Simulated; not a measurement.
A set of 12 reactions (redistribution), with CCSD(T)/CBS values in kJ/mol:

```json
{"reaction": "`[CH3][AlH][SiH2][AlH2]` + `CNBBr` → `[CH3][AlH][SiH2]Br` + `CN[BH][AlH2]`", "ΔE": "38.9"}
{"reaction": "`B[C@@H](F)[Si@@H](N)F` + `[SH][GeH3]` → `N[SiH](F)S` + `B[CH](F)[GeH3]`", "ΔE": "-13.0"}
{"reaction": "`[NH2][Zn][O][SiH3]` + `[OH][GeH2][O][SiH3]` → `[SiH3][O][Zn][O][SiH3]` + `[NH2][GeH2][OH]`", "ΔE": "6.1"}
{"reaction": "`B[SiH](C)BF` + `[SiH3][Sb]([Cl])[Cl]` → `B[SiH](C)B[SiH3]` + `[F][Sb]([Cl])[Cl]`", "ΔE": "106.7"}
{"reaction": "`[OH][Al]([OH])[F]` + `[OH][In]([F])[SH]` → `[OH][Al]([OH])[SH]` + `[OH][In]([F])[F]`", "ΔE": "122.6"}
{"reaction": "`C=CBBr` + `[NH2][SnH2][CH2][SiH3]` → `C=CBC[SiH3]` + `[NH2][SnH2][Br]`", "ΔE": "-38.7"}
{"reaction": "`[GeH][Br]` + `[CH3][Al]([Br])[Br]` → `[Br][Ge][Br]` + `[CH3][AlH][Br]`", "ΔE": "23.1"}
{"reaction": "`[OH][InH][Cl]` + `C#C[SiH](Cl)OC` → `C#[C][InH][Cl]` + `CO[SiH](O)Cl`", "ΔE": "-62.9"}
{"reaction": "`O[SiH](Br)O[SiH3]` + `CO[SiH](C)N` → `C[SiH](O)O[SiH3]` + `CO[SiH](N)Br`", "ΔE": "-5.1"}
{"reaction": "`[AlH2][CH2][InH2]` + `C[AsH][SiH3]` → `C[AsH][AlH2]` + `[SiH3][CH2][InH2]`", "ΔE": "-10.1"}
{"reaction": "`[SiH3][SbH][SiH3]` + `C[O][Cd][OH]` → `[CH3][SbH][SiH3]` + `[OH][Cd][O][SiH3]`", "ΔE": "-149.9"}
{"reaction": "`O[SiH2][Si](F)(Cl)Cl` + `C[S][AlH][Cl]` → `CS[Si](F)(Cl)Cl` + `O[SiH2][AlH][Cl]`", "ΔE": "45.0"}
```

Computed with an electronic-structure code on PBE0-D4/def2-TZVP structures; ΔE is electronic, products minus reactants. CCSD(T)/CBS adds triple-zeta CCSD(T) − MP2 to the extrapolated MP2 energy (def2 sets, frozen cores). This one scheme is used for every species. Functionals use def2-TZVPP. B3LYP here is the variant with VWN-RPA as its local correlation; programs differ in this. def2 core potentials past Kr. For As, Br, Cd, Ge, In, Sb, Sn outer-core shells are correlated without core-valence functions, which leaves a few kJ/mol of doubt a bond. Scalar relativity is left out up to krypton. One conformer a species, not always the lowest. Close contacts that the SMILES don't draw, and that count in the energies: Br···Al 2.67 Å in `[CH3][AlH][SiH2]Br`.

Problem. Give the mean, mean absolute and largest difference (level minus CCSD(T)/CBS, kJ/mol) for: PBE-D4, r2SCAN-D4, PBE0-D4, r2SCAN, PBE0, B3LYP, HF/def2-TZVPP, MP2/def2-TZVPP, CCSD/def2-TZVPP, CCSD(T)/def2-TZVPP, HF/def2-QZVPP, SCS-MP2/def2-QZVPP, HF/CBS(def2), MP2/CBS(def2). (Estimate.)

Solution. Computed: 
| level | mean | mean absolute | largest |
| --- | --- | --- | --- |
| PBE-D4 | 1.4 | 8.1 | 31.3 |
| r2SCAN-D4 | 0.3 | 4.4 | 12.5 |
| PBE0-D4 | 1.2 | 4.5 | 21.8 |
| r2SCAN | 0.2 | 4.3 | 12.3 |
| PBE0 | 1.2 | 4.4 | 20.7 |
| B3LYP | 1.0 | 4.6 | -12.3 |
| HF/def2-TZVPP | 0.1 | 11.6 | 22.4 |
| MP2/def2-TZVPP | 1.6 | 4.3 | 11.0 |
| CCSD/def2-TZVPP | 1.5 | 4.2 | -10.7 |
| CCSD(T)/def2-TZVPP | 1.5 | 3.0 | 8.2 |
| HF/def2-QZVPP | -0.9 | 11.5 | 22.7 |
| SCS-MP2/def2-QZVPP | -0.2 | 2.1 | -9.8 |
| HF/CBS(def2) | -1.0 | 11.5 | 22.8 |
| MP2/CBS(def2) | 0.0 | 2.5 | -6.8 |

The largest T1 diagnostic in the set is 0.018, for `[OH][In]([F])[F]` (customary mark 0.02).

CCSD(T)/CBS is a level of theory with its own doubt, and the functionals carry their triple-zeta basis error, so these figures describe this set and don't rank the functionals.

Wall times of runs on species here (3 to 15 atoms): PBE-D4/def2-TZVPP single point (48 runs), 1.1 to 9 s each on 2 to 4 threads, plus one NVIDIA H100 GPU for 4 of the runs; PBE0-D4/def2-TZVPP single point (48 runs), 1.2 to 14 s each on 2 to 4 threads, plus one NVIDIA H100 GPU for 4 of the runs; CCSD(T)/def2-QZVPP single point (6 runs), 7.5 to 19 s each on one NVIDIA H100 GPU, with 2 threads; MP2/def2-QZVPP single point (40 runs), 3.5 to 40 s each on 2 to 4 threads, plus one NVIDIA H100 GPU for 5 of the runs; CCSD(T)/def2-TZVPP single point (46 runs), 2.6 s to 8.4 min each on 2 to 4 threads, plus one NVIDIA H100 GPU for 11 of the runs; PBE0-D4/def2-TZVP vibrational analysis (34 runs), 14 s to 7 min each on 2 to 4 threads, plus one NVIDIA H100 GPU for one of the runs. They ran on various AMD EPYC, Arm Neoverse and Intel Xeon processors (where recorded). Some hosts and some GPUs were shared, and the program was a development build.
